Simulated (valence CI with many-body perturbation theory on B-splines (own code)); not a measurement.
# Level structure of Ts¹⁰³⁺

Computed by valence CI with perturbative core correlation (CI+MBPT): four valence electrons over a frozen Dirac-Fock core [Ne], a basis of 11 s, 11 p, 10 d, 8 f, 5 g, 2 h functions for each j, with the one-electron correlation potential Σ1, the two-electron term Σ2, the three-electron term Σ3, Breit, model QED; selected CI, second order for the rest, scaled by the run's own slope (own B-spline code, finite nucleus).

The last digits are not significant, and no measured levels were compared; by estimate large intervals hold to a few tenths of a per cent, small ones and those within an open d or f shell to about a per cent. Among the levels kept, up to 930 cm⁻¹ of a level comes from second order outside the variational space, and about a tenth of that is noise between levels of different J, which matters for small intervals. The start configuration was taken from a lighter ion of the sequence.

Levels 91 to 135 of 181, with energies above the lowest level, (3s^2 3p1/2^2) J=0. "Leading %" is the weight of the configuration and term that name the level; weights of strongly mixed levels are sums over their largest components and can fall short. In the jj column 3d3/2^4 stands for four electrons in 3d with j = 3/2. Lifetimes count E1, E2, E3, M1 and M2 decay at the calculated energies, and are blank where another channel may lead or the interval is too uncertain; long ones can be off by a factor of two.

```tsv
No.	Configuration	Term	J	E (eV)	Leading %	Second component	Lifetime	Leading jj
91	3s 3p 3d2	3D°	2	9585	25	11 % 3s 3p 3d2 1D°	76.2 fs	3s 3p1/2 3d3/2 3d5/2 (99 %)
92	3s 3p 3d2	3D°	1	9596	51	14 % 3s 3p 3d2 3P°	79.3 fs	3s 3p1/2 3d3/2 3d5/2 (98 %)
93	3s 3p 3d2	3P°	0	9602	50	27 % 3s 3p 3d2 5D°	115 fs	3s 3p1/2 3d3/2 3d5/2 (99 %)
94	3s 3p 3d2	3D°	3	9624	22	14 % 3s 3p 3d2 5D°	2.91 fs	3s 3p1/2 3d3/2 3d5/2 (88 %)
95	3s 3p 3d2	3P°	2	9627	23	16 % 3s 3p 3d2 5D°	3.57 fs	3s 3p1/2 3d3/2 3d5/2 (100 %)
96	3s 3p 3d2	3F°	4	9636	45	13 % 3s 3p 3d2 5D°	2.39 fs	3s 3p1/2 3d3/2 3d5/2 (88 %)
97	3s 3p 3d2	3D°	2	9659	23	13 % 3s 3p 3d2 3F°	2.26 fs	3s 3p1/2 3d3/2 3d5/2 (88 %)
98	3s 3p 3d2	1F°	3	9659	24	24 % 3s 3p 3d2 3G°	2.55 fs	3s 3p1/2 3d3/2 3d5/2 (89 %)
99	3s 3p 3d2	1P°	1	9681	16	12 % 3s 3p 3d2 3P°	2.04 fs	3s 3p1/2 3d3/2 3d5/2 (81 %)
100	3p2 3d2	3F	3	9929	34	18 % 3p2 3d2 5G	202 fs	3p1/2^2 3d3/2 3d5/2 (99 %)
101	3s2 3d2	3F	4	9941	77	22 % 3s2 3d2 1G	110 fs	3s^2 3d5/2^2 (99 %)
102	3p2 3d2	3P	2	9949	23	19 % 3p2 3d2 3F	194 fs	3p1/2^2 3d3/2 3d5/2 (99 %)
103	3p2 3d2	1G	4	9953	27	21 % 3p2 3d2 3H	195 fs	3p1/2^2 3d3/2 3d5/2 (99 %)
104	3s2 3d2	1D	2	9961	47	45 % 3s2 3d2 3P	102 fs	3s^2 3d5/2^2 (99 %)
105	3p2 3d2	3P	1	9961	39	29 % 3p2 3d2 5D	186 fs	3p1/2^2 3d3/2 3d5/2 (99 %)
106	3s2 3d2	1S	0	10008	62	37 % 3s2 3d2 3P	90.5 fs	3s^2 3d5/2^2 (99 %)
107	3s 3p 3d2	5D°	4	10217	36	20 % 3s 3p 3d2 3F°	105 fs	3s 3p1/2 3d5/2^2 (100 %)
108	3s 3p 3d2	3D°	2	10246	25	18 % 3s 3p 3d2 3P°	101 fs	3s 3p1/2 3d5/2^2 (100 %)
109	3s 3p 3d2	3G°	5	10248	43	20 % 3s 3p 3d2 5G°	122 fs	3s 3p1/2 3d5/2^2 (100 %)
110	3s2 3p 4s	3P°	0	10263	97		1.66 fs	3s^2 3p1/2 4s (97 %)
111	3s2 3p 4s	3P°	1	10267	66	33 % 3s2 3p 4s 1P°	1.43 fs	3s^2 3p1/2 4s (99 %)
112	3s 3p 3d2	3D°	3	10275	31	22 % 3s 3p 3d2 3F°	106 fs	3s 3p1/2 3d5/2^2 (100 %)
113	3s 3p 3d2	3G°	4	10281	29	19 % 3s 3p 3d2 1G°	103 fs	3s 3p1/2 3d5/2^2 (100 %)
114	3s 3p 3d2	3D°	3	10283	37	17 % 3s 3p 3d2 3F°	76.1 fs	3s 3p1/2 3d5/2^2 (99 %)
115	3s 3p 3d2	3F°	2	10293	28	25 % 3s 3p 3d2 1D°	83.1 fs	3s 3p1/2 3d5/2^2 (99 %)
116	3s 3p 3d2	3D°	1	10295	30	15 % 3s 3p 3d2 1P°	81.1 fs	3s 3p1/2 3d5/2^2 (99 %)
117	3s 3p 3d2	3P°	0	10299	74	20 % 3s 3p 3d2 5D°	46.7 fs	3s 3p1/2 3d5/2^2 (97 %)
118	3s 3p 3d2	3P°	1	10331	47	20 % 3s 3p 3d2 1P°	67.5 fs	3s 3p1/2 3d5/2^2 (99 %)
119	3s2 3p 4p	3D	1	10401	74	22 % 3s2 3p 4p 1P	4.24 fs	3s^2 3p1/2 4p1/2 (100 %)
120	3s2 3p 4p	3P	0	10442	67	33 % 3s2 3p 4p 1S	4.32 fs	3s^2 3p1/2 4p1/2 (100 %)
121	3s 3p2 4s	5P	1	10595	38	33 % 3s 3p2 4s 3S	1.64 fs	3s 3p1/2^2 4s (100 %)
122	3s 3p2 4s	3P	0	10627	66	32 % 3s 3p2 4s 1S	1.66 fs	3s 3p1/2^2 4s (98 %)
123	3p2 3d2	3F	4	10630	35	13 % 3p2 3d2 5D	114 fs	3p1/2^2 3d5/2^2 (99 %)
124	3p2 3d2	3P	2	10650	23	16 % 3p2 3d2 1D	103 fs	3p1/2^2 3d5/2^2 (99 %)
125	3p2 3d2	3P	0	10698	61	20 % 3p2 3d2 1S	73.1 fs	3p1/2^2 3d5/2^2 (98 %)
126	3s 3p2 4p	3P°	1	10736	33	19 % 3s 3p2 4p 5D°	1.40 fs	3s 3p1/2^2 4p1/2 (100 %)
127	3s 3p2 4p	3P°	0	10736	55	38 % 3s 3p2 4p 5D°	4.22 fs	3s 3p1/2^2 4p1/2 (100 %)
128	3s2 3p 4p	3P	1	11968	50	30 % 3s2 3p 4p 3S	6.82 fs	3s^2 3p1/2 4p3/2 (100 %)
129	3s2 3p 4p	3D	2	11969	51	33 % 3s2 3p 4p 1D	6.82 fs	3s^2 3p1/2 4p3/2 (100 %)
130	3s 3p3	3P°	2	11997	50	21 % 3s 3p3 5S°	3.97 fs	3s 3p3/2^3 (100 %)
131	3s 3p3	1P°	1	12061	34	27 % 3s 3p3 3D°	1.68 fs	3s 3p3/2^3 (99 %)
132	3s2 3p 4d	3F°	2	12128	74	20 % 3s2 3p 4d 1D°	4.53 fs	3s^2 3p1/2 4d3/2 (100 %)
133	3s2 3p 4d	3D°	1	12135	50	33 % 3s2 3p 4d 1P°	1.48 fs	3s^2 3p1/2 4d3/2 (100 %)
134	3s 3p2 4p	3P°	2	12294	37	17 % 3s 3p2 4p 5P°	6.11 fs	3s 3p1/2^2 4p3/2 (97 %)
135	3s 3p2 4p	3D°	1	12306	28	22 % 3s 3p2 4p 1P°	5.13 fs	3s 3p1/2^2 4p3/2 (100 %)
```

Timing: the run behind this took 2.3 min of wall time on one thread of Intel Xeon Platinum 8488C (Sapphire Rapids). The host was shared, so the time is rough.
